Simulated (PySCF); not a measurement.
This PySCF input asks for the NMR shieldings of `B[C@](C)(CCl)COC`, C$_{5}$H$_{12}$BClO; the geometry comes from GFN2-xTB.

```python
import basis_set_exchange as bse
import numpy as np
from pyscf import gto, dft
from pyscf.prop import nmr

atoms = """
B    -0.104684    1.657243    0.131429
C    -0.548411    0.111754   -0.197074
C    -0.171625   -0.340253   -1.612322
C    -2.051783    0.401861   -0.156307
Cl   -2.031489    2.177937   -0.381741
C    -0.139989   -0.969101    0.831832
O     0.972665   -0.647447    1.632101
C     2.194760   -0.587133    0.942739
H    -0.020022    1.954256    1.264979
H     0.602078    2.208077   -0.631942
H    -0.648660   -1.290252   -1.860198
H     0.904546   -0.464377   -1.698919
H    -0.482407    0.402197   -2.344913
H    -2.508541    0.213182    0.813894
H    -2.646752   -0.050022   -0.950266
H    -0.943175   -1.127074    1.557198
H     0.045623   -1.925788    0.315664
H     2.390768   -1.524583    0.405362
H     2.218859    0.248197    0.236165
H     2.963091   -0.437998    1.699283
"""
names = dict.fromkeys(["B", "C", "Cl", "O", "H"], "pcSseg-1")
basis = {el: gto.basis.parse(bse.get_basis(n, elements=[el], fmt="nwchem")) for el, n in names.items()}
mol = gto.M(atom=atoms, basis=basis, charge=0, verbose=0)
mf = dft.RKS(mol, xc="PBE0")
mf.grids.level = 2
mf.grids.alignment = dft.numint.BLKSIZE   # the property module wants whole blocks of grid points
mf.conv_tol = 1e-9
mf.kernel()

calc = nmr.RKS(mf)   # GIAO
C = mf.mo_coeff
Co = C[:, mf.mo_occ > 0]
resp = mf.gen_response(singlet=True, hermi=2)
def vind(x):   # induced exchange potential for any number of trial vectors
    d = np.einsum("pi,xij,qj->xpq", C, 2 * x.reshape(-1, C.shape[1], Co.shape[1]), Co, optimize=True)
    return np.einsum("xpq,pi,qj->xij", resp(d - d.transpose(0, 2, 1)), C, Co, optimize=True).ravel()
mo1, _ = nmr.rhf.solve_mo1(calc, with_cphf=vind)
sigma = calc.kernel(mo1)
for i, s in enumerate(sigma):   # ppm
    print("%2d %-2s %9.2f" % (i, mol.atom_pure_symbol(i), np.trace(s) / 3))
```

**Question.** What are the results?

**Answer.** 
```
 0 B      87.08
 1 C     155.36
 2 C     155.59
 3 C     112.02
 4 Cl    956.14
 5 C      99.37
 6 O     300.91
 7 C     126.33
 8 H      26.83
 9 H      27.55
10 H      30.75
11 H      30.19
12 H      29.73
13 H      27.03
14 H      27.82
15 H      27.78
16 H      28.61
17 H      28.88
18 H      28.73
19 H      28.01
```

These numbers come from an equivalent density-fitted implementation of the same equations, which agrees with the script to about 0.01 ppm for H and up to a few tenths of a ppm for heavy atoms, so last digits may differ.

Size and cost of the density-fitted run: 203 basis functions, 85 s wall time on 1 thread of an Arm Neoverse N1, shared host; peak memory 0.91 GiB.
